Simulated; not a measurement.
Two isomers of C2H7NSi: A = `C/N=C\[SiH3]`, B = `N=CC[SiH3]`.

Computed with an electronic-structure code on PBE0-D4/def2-TZVP structures; ΔE is electronic, products minus reactants. CCSD(T)/CBS is the MP2 limit (def2-TZVPP, def2-QZVPP) plus CCSD(T) − MP2 in def2-TZVPP, frozen cores. Functionals use def2-TZVPP. B3LYP here is the variant with VWN-RPA as its local correlation; programs differ in this. Each species was taken in one conformer, which may not be the lowest.

A:

```xyz
11

C    -1.192    0.957   -0.630
N     0.205    1.077   -0.941
C     1.035    0.289   -0.400
Si    0.700   -1.118    0.840
H    -1.545    1.909   -0.223
H    -1.747    0.786   -1.556
H    -1.440    0.156    0.082
H     2.082    0.441   -0.688
H    -0.189   -2.159    0.258
H     0.078   -0.607    2.091
H     2.013   -1.730    1.167
```

B:

```xyz
11

N    -2.051    0.166   -0.990
C    -1.077    0.717   -0.403
C    -0.218    0.157    0.680
Si    1.442   -0.441   -0.002
H    -2.228   -0.765   -0.607
H    -0.802    1.721   -0.744
H    -0.003    0.922    1.433
H    -0.711   -0.684    1.177
H     2.310   -0.886    1.120
H     1.220   -1.574   -0.935
H     2.117    0.667   -0.728
```

**Question.** Which is lower in electronic energy at CCSD(T)/CBS, and by how much? (Best estimate.)

**Answer.** The calculation gave: B, by 52.3 kJ/mol.

**Question.** Give E(B) − E(A) in kJ/mol with CCSD(T)/def2-TZVPP, ωB97M-V, BLYP-D4, CCSD(T)/def2-SVP, MP2/def2-TZVPP, PBE0-D4, B3LYP-D4. (Best estimate.)

**Answer.** The program gave: CCSD(T)/def2-TZVPP -51.9, ωB97M-V -52.7, BLYP-D4 -43.7, CCSD(T)/def2-SVP -46.5, MP2/def2-TZVPP -55.6, PBE0-D4 -51.3, B3LYP-D4 -47.7. None reverses the order clearly.

**Question.** Does the order hold for the free energy at 298.15 K (harmonic terms from PBE0-D4)? (Best estimate.)

**Answer.** The program gave: Yes: G(B) − G(A) = -50.7 kJ/mol, for one conformer each.

Largest T1 diagnostic: 0.012.

At CCSD(T), def2-SVP lies +5.7 kJ/mol from the extrapolated value and def2-TZVPP +0.4 kJ/mol. From BLYP to BHLYP (50 % exact exchange), in def2-TZVPP and without D4, E(B) − E(A) moves by −7.5 kJ/mol.

Wall-clock times of runs on species here (11 atoms): BLYP-D4/def2-TZVPP single point (2 runs), 2.4 to 3 s each; CCSD(T)/def2-SVP single point (2 runs), 3.5 to 4.7 s each; B97M-V/def2-TZVPP single point (2 runs), 11 to 15 s each; wB97M-V/def2-TZVPP single point (2 runs), 13 to 17 s each; MP2/def2-QZVPP single point (2 runs), 24 to 33 s each; CCSD(T)/def2-TZVPP single point (2 runs), 5.6 to 8.3 min each. They ran on 2 threads of Arm Neoverse V1 or Arm Neoverse V2. The hosts were shared, and the program was a development build.
